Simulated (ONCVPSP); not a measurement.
**How hard is this Pu ONCV potential?**

```json
{
 "Element": "Pu (Z = 94)",
 "Generator": "ONCVPSP 4.0.1",
 "Type": "optimised norm-conserving Vanderbilt (ONCV)",
 "Functional": "PBE",
 "Relativity": "non-relativistic",
 "Frozen core": "[Rn]",
 "Valence charge": "8",
 "Reference configuration": "5f6 7s2",
 "Partial waves": "7s: rc 4.00 bohr, ncon 5, nbas 8, qcut 1.3 1/bohr, 2 projectors, debl 3.8 Ha; p scattering state at 0.03 Ha: rc 3.75 bohr, ncon 4, nbas 8, qcut 2.5 1/bohr, 2 projectors, debl 0.5 Ha; d scattering state at 0.24 Ha: rc 3.70 bohr, ncon 4, nbas 8, qcut 3 1/bohr, 2 projectors, debl 1.3 Ha; 5f: rc 1.30 bohr, ncon 4, nbas 9, qcut 12.4 1/bohr, 2 projectors, debl 4 Ha",
 "Local potential": "polynomial inside 1.00 bohr (lpopt 5, dvloc0 0 Ha)",
 "Core correction": "none"
}
```

In the p channel the program set the typed energies aside and used 0.050, 0.550 Ha. In the d channel the program set the typed energies aside and used -0.099, 1.201 Ha.

For each optimised wave give the share of its norm inside rc, the residual kinetic energy above qcut (Ha) and the cutoffs (Ha) for errors of 10, 1, 0.1 and 0.01 mHa per electron.

```csv
wave,norm inside rc,residual KE,10 mHa,1 mHa,0.1 mHa,0.01 mHa
7s,0.331,3.9e-03,0.6,1.5,5.6,8.1
s projector 2,0.154,9.8e-01,9.4,12.4,13.6,14.8
p projector 1,0.297,2.8e-04,0.7,2.4,9.1,14.6
p projector 2,0.331,1.9e-03,2.2,3.9,16.6,20.1
d projector 1,0.702,2.9e-04,3.0,4.0,7.3,16.3
d projector 2,0.216,4.2e-03,4.0,6.1,18.7,22.4
5f,0.620,4.2e-06,50.2,60.1,67.8,74.4
f projector 2,0.075,1.2e-05,49.8,61.3,69.9,77.7
```

The occupied waves need 60 Ha and 68 Ha for 1 and 0.1 mHa. Note: ghosts flagged at negative energy: s at -444.0 eV, s at -51.3 eV, p at -162.4 eV, p at -15.7 eV, d at -83.0 eV; GHOST(+) flagged for s at 102.4 eV, p at 140.4 eV. A true bound ghost makes a file unfit for plane-wave use. Its largest configuration-test error is -653 meV.

The ONCVPSP run behind this took 9.2 s (wall time) on one thread (processor not recorded).
